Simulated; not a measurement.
One change: `Fc1cccnc1` becomes `Cc1cccnc1`.

PBE0-D4/def2-TZVP geometries, multiplicity 1.

```json
{"property": "LUMO energy (B3LYP/def2-TZVPP) / eV", "`Fc1cccnc1`": "-1.31"}
{"property": "HOMO energy (PBE/def2-TZVPP) / eV", "`Fc1cccnc1`": "-6.10"}
{"property": "LUMO energy (ωB97M-V/def2-TZVPP) / eV", "`Fc1cccnc1`": "0.98"}
{"property": "HOMO energy (ωB97M-V/def2-TZVPP) / eV", "`Fc1cccnc1`": "-9.71"}
{"property": "LUMO energy (PBE/def2-TZVPP) / eV", "`Fc1cccnc1`": "-2.02"}
{"property": "size of the dipole moment (PBE/def2-TZVPP) / D", "`Fc1cccnc1`": "1.94"}
```

Question: What does the change do to each property? (Estimate.)

Answer: The calculation gave: 
```tsv
property	`Cc1cccnc1`	shift
LUMO energy (B3LYP/def2-TZVPP) / eV	-0.98	0.33
HOMO energy (PBE/def2-TZVPP) / eV	-5.73	0.37
LUMO energy (ωB97M-V/def2-TZVPP) / eV	1.28	0.30
HOMO energy (ωB97M-V/def2-TZVPP) / eV	-9.40	0.31
LUMO energy (PBE/def2-TZVPP) / eV	-1.70	0.32
size of the dipole moment (PBE/def2-TZVPP) / D	2.43	0.49
```

The zero-point energy changes by 93.2 kJ/mol with +9 modes. Dipoles are sizes alone; their direction can turn.

B3LYP here is the variant with VWN-RPA as its local correlation; programs differ in this.

Positive LUMOs are unbound, so they and the gaps depend on the basis.

Wall times of runs on species here: PBE0-D4/def2-TZVP vibrational analysis (2 runs), 2.9 min each. They ran on 2 to 4 threads of AMD EPYC 7B13 or AMD EPYC 7R13, plus one NVIDIA H100 GPU for one of the runs. Shared hosts and GPUs; development build.
